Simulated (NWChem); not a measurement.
System: CH₇GaO; SMILES of its parts CO.[GaH3]

The following NWChem deck was run.

```
start job
memory heap 200 mb stack 900 mb global 1100 mb
geometry units angstroms
  Ga     0.734324     0.144926     0.215805
  H      1.157442    -1.331349     0.007162
  H      1.244708     1.227909    -0.769937
  H      0.344249     0.567353     1.656051
  C     -2.214822    -0.786475    -0.277959
  O     -1.152888     0.078077    -0.671134
  H     -3.053844    -0.214495     0.124385
  H     -1.809922    -1.431372     0.501958
  H     -2.545977    -1.398361    -1.120124
  H     -1.440413     0.687604    -1.362223
end
basis spherical
  * library 6-31g*
end
dft
  xc b3lyp
  iterations 150
end
driver
  maxiter 120
end
task dft optimize
task dft freq
```

Parts of the log:

```
             Northwest Computational Chemistry Package (NWChem) 7.3.0
             --------------------------------------------------------

 C1  symmetry detected

                             Geometry "geometry" -> ""
                             -------------------------

 Output coordinates in angstroms (scale by  1.889725989 to convert to a.u.)

  No.       Tag          Charge          X              Y              Z
 ---- ---------------- ---------- -------------- -------------- --------------
    1 Ga                  31.0000    -0.04243446    -0.89643805    -0.00049513
    2 H                    1.0000    -0.90706630    -0.91243580    -1.28661507
    3 H                    1.0000     1.42533703    -1.39283944    -0.06579290
    4 H                    1.0000    -0.79559867    -0.96204867     1.35351762
    5 C                    6.0000    -0.37004111     2.21827548     0.00202645
    6 O                    8.0000     0.52622683     1.11086706    -0.00751064
    7 H                    1.0000    -0.27636092     2.78697734     0.92982058
    8 H                    1.0000    -1.37377935     1.79858712    -0.06489069
    9 H                    1.0000    -0.18957980     2.86798335    -0.85740557
   10 H                    1.0000     1.44294845     1.40676631     0.05464155

 Effective nuclear repulsion energy (a.u.)     195.8298144841

                                Z-matrix (autoz)
                                --------

 Units are Angstrom for bonds and degrees for angles

[...]

      ----------------------
      Optimization converged
      ----------------------

  Step       Energy      Delta E   Gmax     Grms     Xrms     Xmax
  ---- ---------------- -------- -------- -------- -------- --------
@   30   -2042.13304527 -2.7D-07  0.00003  0.00001  0.00056  0.00124
                                     ok       ok       ok       ok

                                Z-matrix (autoz)
                                --------

 Units are Angstrom for bonds and degrees for angles

[...]

 Rotational Constants
 --------------------
 A=   0.795817 cm-1  (  1.144978 K)
 B=   0.102735 cm-1  (  0.147809 K)
 C=   0.097138 cm-1  (  0.139757 K)

 Temperature                      =   298.15K
 frequency scaling parameter      =   1.0000

 Zero-Point correction to Energy  =   46.238 kcal/mol  (  0.073685 au)
 Thermal correction to Energy     =   50.314 kcal/mol  (  0.080180 au)
 Thermal correction to Enthalpy   =   50.906 kcal/mol  (  0.081124 au)

 Total Entropy                    =   79.244 cal/mol-K
   - Translational                =   39.816 cal/mol-K (mol. weight = 103.9754)
   - Rotational                   =   24.811 cal/mol-K (symmetry #  =        1)
   - Vibrational                  =   14.617 cal/mol-K

 Cv (constant volume heat capacity) =   20.754 cal/mol-K
   - Translational                  =    2.979 cal/mol-K
   - Rotational                     =    2.979 cal/mol-K
   - Vibrational                    =   14.795 cal/mol-K

[normal modes left out]

 ----------------------------------------------------------------------------
 Normal Eigenvalue ||           Projected Infra Red Intensities
  Mode   [cm**-1]  || [atomic units] [(debye/angs)**2] [(KM/mol)] [arbitrary]
 ------ ---------- || -------------- ----------------- ---------- -----------
    1       -0.000 ||    0.003320           0.077         3.237       0.602
    2       -0.000 ||    0.001108           0.026         1.080       0.201
    3        0.000 ||    0.001697           0.039         1.654       0.308
    4        0.000 ||    0.000029           0.001         0.029       0.005
    5        0.000 ||    0.001887           0.044         1.840       0.342
    6        0.000 ||    0.003827           0.088         3.731       0.694
    7       59.977 ||    0.000829           0.019         0.808       0.150
    8      135.976 ||    0.002304           0.053         2.246       0.418
    9      152.556 ||    0.000361           0.008         0.352       0.065
   10      283.444 ||    0.037041           0.855        36.109       6.715
   11      418.692 ||    0.040660           0.938        39.637       7.371
   12      472.120 ||    0.019450           0.449        18.960       3.526
   13      576.845 ||    0.113144           2.610       110.299      20.510
   14      735.683 ||    0.190642           4.398       185.847      34.559
   15      741.603 ||    0.166518           3.842       162.330      30.186
   16      743.402 ||    0.126421           2.917       123.242      22.917
   17     1035.618 ||    0.087145           2.010        84.953      15.797
   18     1094.093 ||    0.044995           1.038        43.864       8.157
   19     1185.985 ||    0.000699           0.016         0.681       0.127
   20     1378.020 ||    0.022602           0.521        22.034       4.097
   21     1496.899 ||    0.002360           0.054         2.300       0.428
   22     1522.350 ||    0.009488           0.219         9.249       1.720
   23     1530.248 ||    0.006858           0.158         6.686       1.243
   24     1865.905 ||    0.264684           6.106       258.027      47.981
   25     1892.890 ||    0.209286           4.828       204.022      37.939
   26     1906.496 ||    0.161955           3.736       157.881      29.359
   27     3064.327 ||    0.034309           0.792        33.446       6.219
   28     3138.873 ||    0.024616           0.568        23.997       4.462
   29     3186.337 ||    0.007805           0.180         7.608       1.415
   30     3740.985 ||    0.068890           1.589        67.157      12.488
 ----------------------------------------------------------------------------
```

Level: B3LYP/6-31G* (spherical d).
